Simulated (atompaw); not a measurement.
Plane-wave convergence, PAW (atompaw) potential for Hf (Z = 72)

```
Element                 : Hf
Generator               : atompaw 4.2.0.5
Type                    : PAW
Functional              : PBEsol
Relativity              : scalar-relativistic
Frozen core             : [Kr] 4d10 4f14
Valence charge          : 12
Reference configuration : 5s2 5p6 5d2 6s2 6p0
Partial waves           : 5s (bound): rc 2.10 bohr; 6s (bound): rc 3.00 bohr; 5p (bound): rc 1.95 bohr; 6p (bound, empty): rc 3.00 bohr; 5d (bound): rc 3.00 bohr; 5d channel at 0.45 Ry: rc 3.00 bohr
Local potential         : troulliermartins scheme with l = 3 at 0 Ry, radius 2.20 bohr
Core correction         : smooth core density matched at 1.70 bohr
Augmentation charge     : sinc compensation charge, radius 2.45 bohr; PAW radius 3.00 bohr; waves and projectors: custom polynom vanderbiltortho
```

The pseudo-atom Hamiltonian at the reference potential is diagonalised in spherical Bessel functions j_l(qr) that vanish at 20 bohr, with q² up to the cutoff. All-electron valence levels (Ry): 5s -4.9274, 6s -0.3771, 5p -2.6158, 6p -0.1007, 5d -0.1995.

How do the lowest levels (Ry) of each channel move with the cutoff, and are there ghosts?

| cutoff (Ry) | s #1 | s #2 | s #3 | p #1 | p #2 | d #1 | d #2 | f #1 | Σ f·Δε (mRy) |
| --- | --- | --- | --- | --- | --- | --- | --- | --- | --- |
| 8 | -4.8686 | -0.3770 | 0.0007 | -1.6619 | -0.1006 | -0.1953 | 0.0562 | 0.1039 | 5849.6 |
| 12 | -4.9256 | -0.3771 | 0.0007 | -2.5227 | -0.1006 | -0.1982 | 0.0561 | 0.1039 | 564.9 |
| 18 | -4.9268 | -0.3771 | 0.0007 | -2.6135 | -0.1007 | -0.1994 | 0.0560 | 0.1039 | 15.0 |
| 25 | -4.9273 | -0.3771 | 0.0007 | -2.6149 | -0.1007 | -0.1995 | 0.0560 | 0.1039 | 5.7 |
| 35 | -4.9274 | -0.3771 | 0.0007 | -2.6157 | -0.1007 | -0.1995 | 0.0560 | 0.1039 | 0.8 |
| 45 | -4.9274 | -0.3771 | 0.0007 | -2.6157 | -0.1007 | -0.1995 | 0.0560 | 0.1039 | 0.3 |
| 400 | -4.9274 | -0.3771 | 0.0007 | -2.6158 | -0.1007 | -0.1995 | 0.0560 | 0.1039 | 0.0 |

Result: no extra level below or beside the all-electron valence levels (s, p, d, f tested); 10 mRy is reached at 21 Ry and 1 mRy at 35 Ry.

Cost: the atompaw run behind this took 18 s on one thread (processor not recorded).
